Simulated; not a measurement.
W(C2H4)(CO)5 (C7H4O5W), relaxed as a singlet with RKS r2SCAN-D4/def2-SVP, starting from the GFN2-xTB geometry. Force threshold 0.03 eV/Å.

In the def2 sets W takes a core potential; there is no spin–orbit coupling. The relaxation made no stability test and no search for a lower SCF solution.

Start:

```csv
atom,x (Å),y (Å),z (Å)
W1,0.106,0.349,0.395
C2,-0.967,-0.868,-1.393
C3,0.263,-1.441,-1.217
H4,-1.854,-1.358,-1.001
H5,-1.136,-0.193,-2.226
H6,1.067,-1.220,-1.912
H7,0.350,-2.384,-0.686
C8,0.499,1.638,1.847
O9,0.727,2.382,2.682
C10,0.878,1.646,-0.924
O11,1.334,2.432,-1.611
C12,-0.654,-0.912,1.755
O13,-1.066,-1.574,2.585
C14,1.918,-0.454,0.662
O15,2.950,-0.911,0.810
C16,-1.694,1.195,0.178
O17,-2.721,1.672,0.055
```

(1) Estimate the energy that the relaxation releases and the steps that it takes.

(2) Does the start keep its bonding?

(3) Predict the relaxed structure.

Results:

(1) 0.31 eV, in 6 steps; 19 s on 2 threads of AMD EPYC 7R13 on a shared host and a share (18 GiB) of an NVIDIA H100 80GB HBM3. No frequencies were taken in this run, so the end may be a saddle point.

(2) By distances, no bond broke or formed. The bond that changes most is W1–C14, from 2.00 to 2.07 Å (atoms count from 1).

(3) 
```csv
atom,x (Å),y (Å),z (Å)
W1,0.107,0.350,0.395
C2,-0.984,-0.887,-1.412
C3,0.267,-1.462,-1.241
H4,-1.874,-1.356,-0.982
H5,-1.160,-0.173,-2.222
H6,1.091,-1.208,-1.914
H7,0.378,-2.391,-0.673
C8,0.507,1.662,1.876
O9,0.736,2.412,2.722
C10,0.887,1.635,-1.018
O11,1.322,2.351,-1.809
C12,-0.692,-0.996,1.739
O13,-1.138,-1.749,2.488
C14,1.994,-0.429,0.732
O15,3.046,-0.845,0.937
C16,-1.735,1.278,0.227
O17,-2.752,1.810,0.153
```
Bond lengths: 7 × C–W 2.02 to 2.45 Å; 5 × C–O 1.15 Å; 1 × C–C 1.39 Å; 4 × C–H 1.09 Å.
